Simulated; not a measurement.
Relaxation of C₃H₇NSi₂ (13 atoms, charge 0, multiplicity 1), to a largest force component of 0.02 eV/Å in at most 50 steps.

All numbers below come from an electronic-structure code, RKS PBE0/def2-SVP.

```xyz
13
Properties=species:S:1:pos:R:3
Si -1.305 0.856 1.623
C -0.392 0.842 0.051
C -0.223 1.418 -1.030
C 0.619 0.867 -1.826
N 0.500 -0.015 -0.708
Si 1.071 -1.566 -0.442
H -1.607 -0.472 2.108
H -2.619 1.603 1.412
H -0.607 1.635 2.722
H 0.929 0.855 -2.813
H 2.312 -1.774 -1.196
H 1.352 -1.764 1.025
H -0.010 -2.519 -0.910
```

**Question.** Where does it end, and by what steps?

**Answer.** The run converged. After 21 steps the energy has fallen by 2.162 eV; H13 moved furthest, 0.69 Å. The start is strongly strained (largest force component 9 eV/Å).

| step | energy less start (eV) | largest force component (eV/Å) | accepted |
| --- | --- | --- | --- |
| 0 | 0.0000 | 9.091 | yes |
| 1 | -1.0407 | 2.085 | yes |
| 2 | -1.4801 | 1.819 | yes |
| 3 | -1.7923 | 2.315 | yes |
| 4 | -1.9972 | 1.182 | yes |
| 5 | -2.0961 | 0.646 | yes |
| 6 | -2.1333 | 0.360 | yes |
| 7 | -2.1448 | 0.264 | yes |
| 8 | -2.1518 | 0.083 | yes |
| 9 | -1.9762 | 1.432 | no |
| 10 | -2.1542 | 0.101 | yes |
| 11 | -2.1564 | 0.076 | yes |
| 12 | -2.1574 | 0.100 | yes |
| 13 | -2.1582 | 0.046 | yes |
| 14 | -2.1594 | 0.050 | yes |
| 15 | -2.1601 | 0.083 | yes |
| 16 | -2.1608 | 0.063 | yes |
| 17 | -2.1616 | 0.035 | yes |
| 18 | -2.1620 | 0.030 | yes |
| 19 | -2.1622 | 0.031 | yes |
| 20 | -2.1623 | 0.024 | yes |
| 21 | -2.1624 | 0.014 | yes |

```xyz
13
Properties=species:S:1:pos:R:3
Si -1.253 0.887 1.717
C -0.482 0.772 0.057
C -0.529 0.997 -1.295
C 0.794 1.037 -1.757
N 0.784 0.302 -0.488
Si 0.944 -1.510 -0.515
H -1.057 -0.384 2.480
H -2.707 1.132 1.491
H -0.684 1.999 2.540
H 1.210 0.568 -2.656
H 2.292 -1.816 -1.073
H 0.855 -1.982 0.894
H -0.147 -2.037 -1.380
```

The run took 100 s on 2 threads of Arm Neoverse V1, with other jobs on the host, peak memory 0.32 GiB.
